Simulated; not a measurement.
An input meant for Zn5O5H18 (charge 0, singlet; scaled by 0.92).

```yaml
crystal:
  periodic: [false, false, false]
  atoms:
    - {symbol: Zn, position_ang: [-2.220690, 0.605672, 2.092142]}
    - {symbol: Zn, position_ang: [-1.990707, 2.353230, -2.120190]}
    - {symbol: Zn, position_ang: [0.422283, -1.158579, 0.925996]}
    - {symbol: Zn, position_ang: [3.577235, -2.570635, -1.372263]}
    - {symbol: Zn, position_ang: [0.125363, 1.127929, 1.641414]}
    - {symbol: O, position_ang: [-1.152870, -0.201169, 0.754667]}
    - {symbol: O, position_ang: [-0.568376, 1.327366, -1.276083]}
    - {symbol: O, position_ang: [-2.982856, 1.807166, 0.791915]}
    - {symbol: O, position_ang: [1.252076, -0.313375, -0.690007]}
    - {symbol: O, position_ang: [2.334255, -3.458952, -0.222040]}
    - {symbol: H, position_ang: [-3.225552, 0.035191, 2.945300]}
    - {symbol: H, position_ang: [-0.916606, 1.458693, 2.700454]}
    - {symbol: H, position_ang: [-2.154612, 1.944767, -3.483108]}
    - {symbol: H, position_ang: [-2.310404, 3.140429, -0.911647]}
    - {symbol: H, position_ang: [0.550074, -2.608423, 0.853683]}
    - {symbol: H, position_ang: [1.036687, -0.151599, 1.996899]}
    - {symbol: H, position_ang: [2.823068, -1.372515, -1.792242]}
    - {symbol: H, position_ang: [4.767386, -3.369231, -1.412003]}
    - {symbol: H, position_ang: [0.677940, 1.993726, 0.562987]}
    - {symbol: H, position_ang: [-1.303152, 0.138969, -0.069318]}
    - {symbol: H, position_ang: [0.015303, 0.680322, -1.535067]}
    - {symbol: H, position_ang: [-0.145094, 1.685370, -0.526004]}
    - {symbol: H, position_ang: [-3.827700, 2.075269, 0.923273]}
    - {symbol: H, position_ang: [-2.653755, 2.335518, 0.097416]}
    - {symbol: H, position_ang: [1.931390, -0.810500, -1.127617]}
    - {symbol: H, position_ang: [1.668304, 0.411835, -0.344372]}
    - {symbol: H, position_ang: [1.609226, -3.057082, 0.205695]}
    - {symbol: H, position_ang: [2.640992, -4.084901, 0.342004]}
basis:
  gaussian: {orbitals: 6-31G, fitting: {mean_field: cc-pVTZ-jkfit}}
magnetization: {spin_polarized: true, initial_magnetization: 0}
hamiltonian: {xc: {name: r2SCANh}, dispersion: d4}
scf: {omitted_lower_state_checks: [starts]}
```

```sh
$ dft run in.yaml --threads 2 --pin off --events-out ev --progress --plain --max-ram 32768MiB --backend cuda --devices 0, --max-vram 18GiB
```

Question: Predict how the program answers.

Answer: The input was rejected before any iteration.
```
Functional definition: r2SCANh
Error: [file] the basis set cc-pVTZ-JKFIT has no functions for Zn
```

Cost: the run behind this (28 atoms in its input) lasted 4.9 s of wall time on one NVIDIA H100 GPU, with 2 threads of AMD EPYC 7R13. The host and GPU were shared with other jobs. The program was a development build.
